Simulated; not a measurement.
Species: the vanadium ion V10+. Configuration: [He] 2s2 2p5 3s2 3p2 (not the ground configuration).

Calculated with a radial shooting solver on a logarithmic mesh with Libxc functionals: scalar-relativistic Kohn-Sham, BLYP, spin-polarised, spherical densities, finite nucleus; open shells are filled with parallel spins first; Fermi nuclear charge, rms radius 3.6002 fm.

Energy parts (hartree):
total: -891.80344
kinetic: 900.83495
electron-nucleus: -1992.23817
Hartree: 236.43544
exchange-correlation: -36.83567

Orbitals (lengths in bohr, moments of r in powers of bohr; r(90%) holds 90 % of the orbital's charge):
orbital  occ.  eigenvalue (hartree)  r(90%)     <r^2>  <1/r>
1s up       1             -208.9158   0.119  0.005928  22.85
1s down     1             -208.7409   0.118  0.005919  22.86
2s up       1             -32.45015   0.466    0.1070  4.918
2s down     1             -32.19704   0.467    0.1073  4.904
2p up       3             -29.06023   0.434   0.08633  4.825
2p down     2             -28.75247   0.435   0.08686  4.811
3s up       1             -10.32113    1.17    0.7332  1.787
3s down     1             -10.07462    1.18    0.7435  1.777
3p up       2              -9.29771    1.19    0.7416  1.715
3p down     0              -9.05233    1.20    0.7547  1.705

The highest occupied level is 3p up at -253.00 eV. The spin density at the nucleus is -1.051 e/bohr^3 (1s -5.070, 2s 3.079, 3s 0.939). Spin moment in Bohr magnetons: 3. The electron density at the nucleus is 1.005e+04 e/bohr^3 (large components only).

Run time: the calculation behind this took 0.15 s of wall time on one thread (processor not recorded).
